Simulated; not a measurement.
The numbers below are computed, except where a source is named.
Problem. Valence configurations of the californium ion Cf+ (all share [Rn]). Code: a radial shooting solver on a logarithmic mesh with Libxc functionals. Model: scalar-relativistic Kohn-Sham, BLYP, spin-unpolarised, spherical densities, finite nucleus; Fermi nuclear charge, rms radius 5.84 fm (estimated from 0.836 A^(1/3) + 0.57 fm). Order these by energy: 5f10.5 7s0.5; 5f11; 5f9 7s2; 5f10 6d0.5 7s0.5; 5f10.5 6d0.5; 5f10 7s0.5 7p0.5; 5f10 6d1; 5f9 7s1 7p1; 5f10 7s1; 5f10 7p1.

Solution. From the lowest, in eV above it: 5f10.5 7s0.5 0.000; 5f10 7s1 0.122; 5f11 0.706; 5f10.5 6d0.5 1.616; 5f10 6d0.5 7s0.5 1.619; 5f10 7s0.5 7p0.5 2.275; 5f10 6d1 3.151; 5f9 7s2 3.307; 5f10 7p1 4.494; 5f9 7s1 7p1 8.310. NIST lists [Rn] 5f10 7s1 as the ground configuration; this level of theory puts 5f10.5 7s0.5 lower, by 0.122 eV. The energies are those of spherical spin-averaged densities, not of single terms.

Run times: 10 timed runs behind this took 0.23 to 0.26 s of wall time each (median 0.25 s), on one thread (processor not recorded).
